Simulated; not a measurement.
Ac42+, 47 electrons, occupied as [Kr] 4d10 4f1. Calculated with a radial shooting solver on a logarithmic mesh with Libxc functionals: non-relativistic Kohn-Sham, LDA (Slater exchange, Perdew-Wang correlation), spin-unpolarised, spherical densities, point nucleus; relativity is left out, which matters for an element this heavy.

Radial electron density D(r) = 4 pi r^2 rho(r):

r (bohr),D(r) (e/bohr)
0.001802,15.02
0.002327,22.83
0.003006,33.77
0.003914,48.75
0.005056,66.50
0.006531,85.69
0.008437,102.9
0.01099,113.7
0.01419,114.6
0.01833,109.0
0.02368,107.6
0.03059,121.7
0.03983,149.2
0.05145,165.2
0.06646,154.7
0.08585,140.3
0.1118,149.2
0.1444,145.4
0.1865,98.41
0.241,69.84
0.3113,79.32
0.4053,57.80
0.5236,18.25
0.6763,2.130
0.8736,0.07460
1.138,0.0004930

D(r) has 4 maxima, at r = 0.0128, 0.0527, 0.126, 0.316 bohr, and minima at 0.0217, 0.0886, 0.241 bohr, inside which lie 1.91, 11.66, 29.39 electrons.

The calculation behind this needed 0.12 s (wall time) on one thread (processor not recorded).
